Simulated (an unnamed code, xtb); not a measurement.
PBE against PBE0 for CH7FSi2, multiplicity 1. Each level is taken at its own relaxed geometries (xtb for GFN2-xTB; the unnamed code for the rest; where no basis is named, def2-TZVP; DFT functionals carry a dispersion term only where D3 is named).

The structure compared is the lowest at PBE0 among those that both levels reach and that pass the checks made (modes over 15 cm⁻¹, clear bonding, no singlet with degenerate open orbitals and, where defined, T1 under 0.022 for singlets or 0.03 for open shells and <S²> within 0.1 of the pure value). Its geometry at PBE0:

```xyz
11

C      0.0284     0.7364    -0.1348
Si    -1.5034    -0.1180     0.4627
F     -2.6904     0.9478     0.6291
Si     1.5183    -0.3780    -0.3819
H     -0.1926     1.2317    -1.0868
H      0.2989     1.5184     0.5835
H     -1.2833    -0.7422     1.7907
H     -1.9614    -1.1376    -0.5131
H      1.2154    -1.4317    -1.3867
H      2.6824     0.4127    -0.8603
H      1.8876    -1.0396     0.8976
```
Charge 0, spin multiplicity 1.

| quantity | GFN2-xTB | PBE | PBE0 | PBE − PBE0 |
|---|---|---|---|---|
| FC([SiH3])[SiH3] (Cs) above F[SiH2]C[SiH3] (Cs) (kcal/mol) | 46.8 | 59.3 | 62.0 | -2.7 |
| C[Si@@H](F)[SiH3] (C1) above F[SiH2]C[SiH3] (Cs) (kcal/mol) | 6.5 | -1.1 | 0.1 | -1.2 |
| C[SiH2][SiH2]F (C1) above F[SiH2]C[SiH3] (Cs) (kcal/mol) | - | 1.5 | 2.7 | -1.2 |
| FC[SiH2][SiH3] (C1) above F[SiH2]C[SiH3] (Cs) (kcal/mol) | 51.5 | 53.4 | 56.2 | -2.9 |
| mean C–H bond (Å) | 1.091 | 1.103 | 1.096 | +0.007 |
| mean C–Si bond (Å) | 1.894 | 1.877 | 1.865 | +0.012 |
| mean F–Si bond (Å) | 1.616 | 1.623 | 1.604 | +0.019 |
| mean Si–H bond (Å) | 1.461 | 1.495 | 1.486 | +0.009 |
| highest mode (cm⁻¹) | 2976 | 3030 | 3111 | -81 |
| harmonic zero-point energy (kcal/mol) | 43.50 | 43.73 | 45.09 | -1.36 |

Rows whose sign PBE reverses: C[Si@@H](F)[SiH3] (C1) above F[SiH2]C[SiH3] (Cs).

A dash: that level gave no like point that passes the checks.

Energy differences are electronic, without zero-point terms. The ab initio and DFT runs are restricted. Only some starts were tried; other isomers or loose complexes may lie lower. Modes are matched by rank, not by symmetry. 

PBE0 is itself an approximate functional, so these are differences between two approximations. Differences are taken before rounding.
Bonds are judged by distance (1.2 times the sum of covalent radii, 1.32 for bridging hydrogen, 1.5 where pieces are held stiffly; atoms across a flat four-ring of two O, N, S or halogen bridges, and doubly bridged s-block atoms, are not joined).
